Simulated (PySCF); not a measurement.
Electronic absorption of C4H12BN

Compound: C4H12BN.
Z-matrix (Å and degrees, PBE0-D3(BJ)/def2-SVP geometry), rows numbered from 1:
```
C 
B   1  1.5911
C   2  1.5911  1  120.58
N   2  1.4125  1  119.74  3  -179.79
C   4  1.4425  2  123.81  1  -179.46
C   4  1.4425  2  123.94  1     0.71
H   1  1.0995  2  112.15  3    -5.90
H   1  1.1030  2  112.58  3  -127.19
H   1  1.1043  2  111.12  3   113.78
H   3  1.0995  2  112.18  1    -4.06
H   3  1.1032  2  112.32  1  -125.14
H   3  1.1042  2  111.35  1   115.87
H   5  1.1056  4  111.18  2   121.34
H   5  1.0955  4  111.07  2     1.07
H   5  1.1058  4  111.35  2  -119.43
H   6  1.1056  4  111.18  2   121.07
H   6  1.1058  4  111.35  2  -119.71
H   6  1.0955  4  111.08  2     0.81
```

Method: PySCF 2.14.0, density-fitted response routines, TDDFT PBE0/def2-SVPD, vertical, gas phase, core orbitals frozen in the response.

```
state  E (eV)  E (kJ/mol)  λ (nm)       f  main configurations (H = HOMO, L = LUMO)
   S1    6.21         599   199.6   0.014                                 H→L (98%)
   S2    6.92         667   179.3   0.293                               H→L+1 (98%)
   S3    7.19         694   172.5   0.019                               H→L+2 (98%)
   S4    7.29         703   170.1  0.0000                               H→L+3 (98%)
   S5    7.47         721   166.0  0.0002                             H-1→L+1 (97%)
   S6    7.66         740   161.8   0.032                               H-1→L (98%)
   S7    7.84         756   158.2  0.0033                               H→L+4 (95%)
   S8    8.21         792   151.0  0.0001                               H→L+5 (97%)
   S9    8.36         806   148.4  0.0009                               H→L+6 (93%)
  S10    8.39         809   147.9   0.021                               H→L+7 (98%)
```

Triplets (Tamm–Dancoff): T1 5.43 eV, H→L+1 (96%); T2 6.11 eV, H→L (96%); T3 6.87 eV, H-1→L+1 (97%); T4 7.08 eV, H→L+2 (96%).

The lowest singlet comes at 200 nm (599 kJ/mol) in the ultraviolet; it is weak; its leading configuration is HOMO→LUMO (98%). The strongest level in the table is S2 at 6.92 eV (179 nm, f = 0.293). Löwdin shares by element: HOMO nitrogen 51%, carbon 17% or more, boron 10% (atoms not listed hold the other 22%); LUMO boron 36%, carbon 22% or more (atoms not listed hold the other 43%). The listed states span 2.17 eV, and the widest gap between neighbours is 0.70 eV (S1 to S2). Of the 10 states listed, 5 reach f = 0.01 and 3 stay under 0.0005. The oscillator strengths of these states sum to 0.382; summed over the whole spectrum of an exact calculation they would give the number of electrons, 48 (Thomas–Reiche–Kuhn). The vertical ionisation energy (ΔSCF) is 8.82 eV, 0.43 eV above S10. Only the lowest 10 singlets were computed, as vertical energies without vibronic structure.

Cost: the TDDFT PBE0/def2-SVPD run behind this (18 atoms in its input) needed 62 s (wall time) on one thread (processor not recorded).
